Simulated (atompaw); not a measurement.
**Scattering properties, PAW (atompaw) potential for aluminium**

```
Element                 : Al (Z = 13)
Generator               : atompaw 4.2.0.5
Type                    : PAW
Functional              : PBE
Relativity              : scalar-relativistic
Frozen core             : [He]
Valence charge          : 11
Reference configuration : 2s2 2p6 3s2 3p1
Partial waves           : 2s (bound): rc 1.00 bohr; 3s (bound): rc 1.00 bohr; 2p (bound): rc 0.75 bohr; 3p (bound): rc 1.25 bohr; 3d channel at 0.45 Ry: rc 1.30 bohr
Local potential         : bessel scheme, radius 1.25 bohr
Core correction         : smooth core density matched at 0.95 bohr
Augmentation charge     : sinc compensation charge, radius 1.05 bohr; PAW radius 1.30 bohr; waves and projectors: custom rrkj gramschmidtortho
```

The phase is arctan(r·u′/u) with u = r·R(r), unwrapped; energies in Ry, scanned from -10 to 5 Ry. A pole is an energy at which the radial function vanishes at the test radius. The pseudo phase is shifted by a multiple of π to meet the all-electron one at the reference energy, and phase errors are pseudo minus all-electron; the curves can meet again beyond the range given. Levels narrower than the energy grid can be missing from the lists of poles.

```tsv
channel	radius (bohr)	reference energy (Ry)	poles, all-electron	poles, pseudo	unbroken range about the reference energy with phases within 0.05 rad	phase error 1 Ry above the reference energy (rad)
s	1.31	-0.57	-7.38	-7.38	the whole range	+0.000
p	1.31	-0.20	-4.54	-4.54	the whole range	-0.000
d	1.31	0.45	none	none	the whole range	+0.000
```

Phases in the d channel:

| E (Ry) | all-electron | pseudo |
| --- | --- | --- |
| -10.00 | 1.341 | 1.341 |
| -9.52 | 1.336 | 1.337 |
| -9.04 | 1.331 | 1.331 |
| -8.56 | 1.325 | 1.325 |
| -8.08 | 1.319 | 1.319 |
| -7.60 | 1.312 | 1.313 |
| -7.12 | 1.305 | 1.306 |
| -6.64 | 1.297 | 1.298 |
| -6.16 | 1.289 | 1.290 |
| -5.68 | 1.280 | 1.280 |
| -5.20 | 1.270 | 1.270 |
| -4.72 | 1.259 | 1.259 |
| -4.24 | 1.246 | 1.247 |
| -3.76 | 1.233 | 1.233 |
| -3.28 | 1.217 | 1.218 |
| -2.80 | 1.200 | 1.200 |
| -2.32 | 1.179 | 1.180 |
| -1.84 | 1.156 | 1.157 |
| -1.36 | 1.129 | 1.129 |
| -0.88 | 1.096 | 1.097 |
| -0.40 | 1.057 | 1.057 |
| 0.08 | 1.009 | 1.009 |
| 0.56 | 0.948 | 0.948 |
| 1.04 | 0.869 | 0.869 |
| 1.52 | 0.765 | 0.765 |
| 2.00 | 0.624 | 0.625 |
| 2.48 | 0.431 | 0.435 |
| 2.96 | 0.174 | 0.182 |
| 3.44 | -0.135 | -0.121 |
| 3.92 | -0.449 | -0.431 |
| 4.40 | -0.717 | -0.696 |
| 4.88 | -0.920 | -0.900 |

Run time: the atompaw run behind this took 2.2 s of wall time on one thread (processor not recorded).
